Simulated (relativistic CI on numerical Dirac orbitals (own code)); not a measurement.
## Electric-dipole lines of Sg²⁸⁺

These numbers are calculated, not measured: Dirac-Coulomb-Breit CI, orbitals from a KLI potential per configuration, model QED (radiative potential, 1s self-energy scaled to tabulated hydrogen-like ionisation energies), unscaled Slater integrals (own radial code, finite nucleus).

Configuration list (outside the closed core [Kr] 4d10 4f14): 5s²5p⁶5d¹⁰, 5s²5p⁶5d⁹5f, 5s²5p⁶5d⁹6s, 5s²5p⁶5d⁹5g, 5s²5p⁵5d¹⁰5f, 5s²5p⁶5d⁹6p, 5s²5p⁵5d¹⁰5g, 5s5p⁶5d¹⁰5f, 5s²5p⁶5d⁹6d, 5s²5p⁵5d¹⁰6s, 5s²5p⁶5d⁹7s, 5s²5p⁶5d⁹6f, 5s5p⁶5d¹⁰5g, 5s²5p⁵5d¹⁰6p, 5s²5p⁶5d⁹7p, 5s²5p⁶5d⁹6g, 5s²5p⁶5d⁹7d, 5p⁶5d¹⁰5f², 5p⁶5d⁹5f³, 5p⁶5d⁹5f²6s, 5p⁶5d⁹5f²5g, 5p⁵5d¹⁰5f³, 5p⁶5d⁹5f²6p, 5p⁵5d¹⁰5f²5g. Double excitations out of closed p, d and f shells are left out; levels of such configurations are missing from the list, as are those of other unlisted configurations, and high levels can miss mixing partners. These lack a partner that the ground configuration has and come out too high: 5s²5p⁶5d⁹6d, 5s²5p⁵5d¹⁰6s, 5s²5p⁶5d⁹7s, 5s²5p⁶5d⁹6f, 5s²5p⁵5d¹⁰6p.

```
λ vac (Å)                  Lower                    Upper   A (s⁻¹)  E lower (eV)  E upper (eV)
   33.350     5s²5p⁶5d¹⁰ ¹S0 [1]   5s²5p⁵5d¹⁰6s ¹P°1 [68]  2.64e+12         0.000       371.763
   39.240  5s²5p⁶5d⁹5f ³H°4 [16]   5s²5p⁵5d¹⁰5f ³G3 [124]  3.48e+12       199.153       515.118
   39.241  5s²5p⁶5d⁹5f ¹H°5 [20]   5s²5p⁵5d¹⁰5f ³G4 [131]  3.35e+12       206.320       522.277
   42.570     5s²5p⁶5d¹⁰ ¹S0 [1]    5s²5p⁶5d⁹6p ¹P°1 [32]  1.69e+12         0.000       291.246
   47.840     5s²5p⁶5d¹⁰ ¹S0 [1]    5s²5p⁶5d⁹6p ³D°1 [29]  2.50e+12         0.000       259.162
   53.094     5s²5p⁶5d¹⁰ ¹S0 [1]    5s²5p⁶5d⁹5f ¹P°1 [27]  8.39e+12         0.000       233.520
   62.452   5s²5p⁶5d⁹5f ³P°0 [2]     5s²5p⁶5d⁹5g ³D1 [58]  1.03e+12       169.187       367.714
   63.113   5s²5p⁶5d⁹5f ³P°1 [3]     5s²5p⁶5d⁹5g ³F2 [59]  8.02e+11       171.407       367.855
   63.158   5s²5p⁶5d⁹5f ³P°1 [3]     5s²5p⁶5d⁹5g ³D1 [58]  1.36e+12       171.407       367.714
   64.219   5s²5p⁶5d⁹5f ³D°2 [5]     5s²5p⁶5d⁹5g ³F2 [59]  1.20e+12       174.791       367.855
   64.350   5s²5p⁶5d⁹5f ³D°2 [5]     5s²5p⁶5d⁹5g ³G3 [57]  6.06e+11       174.791       367.464
   64.880   5s²5p⁶5d⁹5f ¹D°2 [9]    5s²5p⁵5d¹⁰5f ³D3 [66]  9.86e+11       179.760       370.857
   65.046   5s²5p⁶5d⁹5f ³F°3 [6]     5s²5p⁶5d⁹5g ³G3 [57]  9.17e+11       176.853       367.464
   65.217   5s²5p⁶5d⁹5f ³G°4 [7]     5s²5p⁶5d⁹5g ³G3 [57]  5.64e+11       177.352       367.464
   65.499   5s²5p⁶5d⁹5f ³F°3 [6]     5s²5p⁶5d⁹5g ³G4 [55]  6.48e+11       176.853       366.145
   65.672   5s²5p⁶5d⁹5f ³G°4 [7]     5s²5p⁶5d⁹5g ³G4 [55]  5.30e+11       177.352       366.145
   65.917  5s²5p⁶5d⁹5f ³F°4 [10]    5s²5p⁵5d¹⁰5f ³F4 [65]  8.34e+11       182.462       370.552
   66.090   5s²5p⁶5d⁹5f ³H°6 [8]     5s²5p⁶5d⁹6d ³G5 [56]  4.73e+11       178.753       366.352
   66.403  5s²5p⁶5d⁹5f ³G°5 [11]    5s²5p⁵5d¹⁰5f ³F4 [65]  5.15e+11       183.836       370.552
   66.574  5s²5p⁶5d⁹5f ³H°4 [16]     5s²5p⁶5d⁹5g ³I5 [74]  1.21e+12       199.153       385.388
   66.618  5s²5p⁶5d⁹5f ³D°3 [12]    5s²5p⁵5d¹⁰5f ³D3 [66]  8.66e+11       184.745       370.857
   66.626   5s²5p⁶5d⁹5f ³G°4 [7]     5s²5p⁶5d⁹5g ¹H5 [51]  9.05e+11       177.352       363.442
   66.728  5s²5p⁶5d⁹5f ³D°3 [12]    5s²5p⁵5d¹⁰5f ³F4 [65]  6.62e+11       184.745       370.552
   66.733   5s²5p⁶5d⁹5f ³H°5 [4]     5s²5p⁶5d⁹5g ³I6 [50]  1.18e+12       174.437       360.229
   66.775  5s²5p⁶5d⁹5f ³F°4 [10]    5s²5p⁵5d¹⁰5f ³G5 [62]  6.64e+11       182.462       368.137
   66.786  5s²5p⁶5d⁹5f ³G°3 [19]     5s²5p⁶5d⁹5g ³H4 [79]  9.37e+11       204.498       390.142
   67.273  5s²5p⁶5d⁹5f ³G°5 [11]    5s²5p⁵5d¹⁰5f ³G5 [62]  5.30e+11       183.836       368.137
   67.684   5s²5p⁶5d⁹6s ³D3 [13]   5s²5p⁵5d¹⁰6s ³P°2 [64]  1.36e+12       186.819       370.001
   67.736  5s²5p⁶5d⁹6p ³F°4 [30]   5s²5p⁵5d¹⁰6p ³D3 [108]  1.22e+12       290.451       473.491
   67.785   5s²5p⁶5d⁹5g ³I7 [48]  5s²5p⁵5d¹⁰5g ³H°6 [158]  1.07e+12       359.630       542.538
   68.057   5s²5p⁶5d⁹5f ³H°5 [4]     5s²5p⁶5d⁹6d ³G4 [45]  3.39e+11       174.437       356.615
   68.473  5s²5p⁶5d⁹5f ³G°4 [22]     5s²5p⁶5d⁹5g ³H5 [78]  1.13e+12       208.965       390.036
   68.546   5s²5p⁶5d⁹5f ³H°6 [8]     5s²5p⁶5d⁹5g ³I7 [48]  1.14e+12       178.753       359.630
   68.724  5s²5p⁶5d⁹5f ¹H°5 [20]     5s²5p⁶5d⁹5g ¹I6 [75]  1.16e+12       206.320       386.730
   68.757  5s²5p⁶5d⁹5f ³F°3 [21]     5s²5p⁶5d⁹5g ³G4 [77]  8.90e+11       208.510       388.833
   68.768  5s²5p⁶5d⁹5f ³G°5 [11]     5s²5p⁶5d⁹5g ³H6 [52]  1.05e+12       183.836       364.130
   69.070   5s²5p⁶5d⁹5f ³H°5 [4]    5s²5p⁵5d¹⁰5f ³G4 [41]  5.60e+11       174.437       353.941
   69.929   5s²5p⁶5d⁹5f ³H°6 [8]    5s²5p⁵5d¹⁰5f ³G5 [44]  4.80e+11       178.753       356.052
   98.673  5s²5p⁶5d⁹6p ³F°2 [28]     5s²5p⁶5d⁹6d ³G3 [71]  5.39e+11       256.498       382.149
   99.109  5s²5p⁶5d⁹6p ³F°3 [26]     5s²5p⁶5d⁹6d ³G4 [45]  5.36e+11       231.516       356.615
   119.64   5s²5p⁶5d⁹6s ³D3 [13]    5s²5p⁶5d⁹6p ³F°4 [30]  2.85e+11       186.819       290.451
   137.30   5s²5p⁶5d⁹6d ³G4 [45]    5s²5p⁶5d⁹6f ³H°5 [92]  3.51e+11       356.615       446.916
   149.34   5s²5p⁶5d⁹6d ³G5 [56]    5s²5p⁶5d⁹6f ³H°6 [96]  2.90e+11       366.352       449.376
   159.43  5s²5p⁶5d⁹6f ³H°6 [96]    5s²5p⁶5d⁹6g ³I7 [135]  3.06e+11       449.376       527.144
   163.35  5s²5p⁶5d⁹6p ³F°4 [30]     5s²5p⁶5d⁹6d ³G5 [56]  1.76e+11       290.451       366.352
```

Terms are leading LS components. Brackets give the number of a level in order of energy, since labels repeat. The list gives strong lines, with weight on those to low levels, without lines whose two gauges differ by over a factor of 2.5, among the lowest 195 of 4126 levels, so that lines to higher ones, which can be the strongest, are missing. Levels whose partners in the same complex of configurations lie outside the list can be far off, and so can their lines. Rates are taken at the computed energies, electric ones in the length gauge.

At this charge energies of transitions that change n are usually good to better than 1 %, and those within a shell (Δn = 0) to a few per cent.

LS names give the leading component of a level, which can be under half, so a name can repeat, a term be missing and a line seem to break the LS rules.

Timing: the calculation behind this took 4.8 s of wall time on one thread of Intel Xeon 6975P-C (Granite Rapids). The host was shared, so the time is rough.
